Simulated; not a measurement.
C₉H₁₆B, a doped cluster cut from the lattice of diamond (B on a surface site), relaxed as a doublet with UKS PBE-D4/def2-SVP, starting from the GFN2-xTB geometry. Force threshold 0.03 eV/Å.

The relaxation made no stability test and no search for a lower SCF solution.

Start:

```xyz
26

C     0.370   -0.180   -1.474
B     1.198   -0.685    0.926
C    -1.367   -0.649    0.246
C    -0.089    1.486    0.365
C    -1.004   -0.806   -1.230
C    -0.348   -1.341    1.113
C     1.440   -0.916   -0.684
C     0.327    1.302   -1.096
C     0.949    0.889    1.303
C    -1.453    0.835    0.598
H     0.600   -0.268   -2.546
H     2.073   -1.162    1.575
H    -2.355   -1.104    0.411
H    -0.185    2.562    0.575
H    -0.982   -1.863   -1.504
H    -1.755   -0.311   -1.850
H    -0.268   -2.397    0.861
H    -0.586   -1.234    2.170
H     1.471   -1.962   -0.990
H     2.426   -0.494   -0.890
H     1.311    1.750   -1.254
H    -0.383    1.823   -1.746
H     1.913    1.384    1.161
H     0.654    1.065    2.338
H    -2.212    1.319   -0.022
H    -1.744    0.956    1.644
```

```csv
step,energy (eV),largest force component (eV/Å),SCF passes
1,-10248.1818,0.751,23
2,-10248.3627,0.382,26
3,-10248.3923,0.359,26
4,-10248.4089,0.354,24
5,-10248.4335,0.534,25
6,-10248.4510,0.192,24
7,-10248.4582,0.168,24
8 (rejected),-10248.3407,1.135,28
9,-10248.4602,0.092,22
10,-10248.4609,0.026,19
```

Force components are those of the run's own axes.

End:

```csv
atom,x (Å),y (Å),z (Å)
C1,0.378,-0.167,-1.502
B2,1.282,-0.628,0.919
C3,-1.369,-0.652,0.238
C4,-0.079,1.522,0.356
C5,-1.002,-0.813,-1.249
C6,-0.443,-1.427,1.128
C7,1.432,-0.903,-0.671
C8,0.316,1.329,-1.124
C9,0.981,0.905,1.285
C10,-1.442,0.840,0.613
H11,0.603,-0.257,-2.589
H12,1.978,-1.286,1.690
H13,-2.386,-1.104,0.392
H14,-0.196,2.610,0.557
H15,-0.982,-1.889,-1.527
H16,-1.777,-0.328,-1.880
H17,-0.277,-2.485,0.858
H18,-0.547,-1.264,2.217
H19,1.498,-1.975,-0.949
H20,2.450,-0.471,-0.859
H21,1.299,1.809,-1.317
H22,-0.420,1.846,-1.779
H23,1.955,1.438,1.150
H24,0.714,1.063,2.353
H25,-2.236,1.332,0.010
H26,-1.731,0.953,1.680
```

By distances, no bond broke or formed. The bond that changes most is B2–C6, from 1.69 to 1.91 Å (atoms count from 1).

No frequencies were taken in this run, so the end may be a saddle point.

It took 49 s on 2 threads of AMD EPYC 7R13 on a shared host and a share (18 GiB) of an NVIDIA H100 80GB HBM3, peak host memory 0.88 GiB.
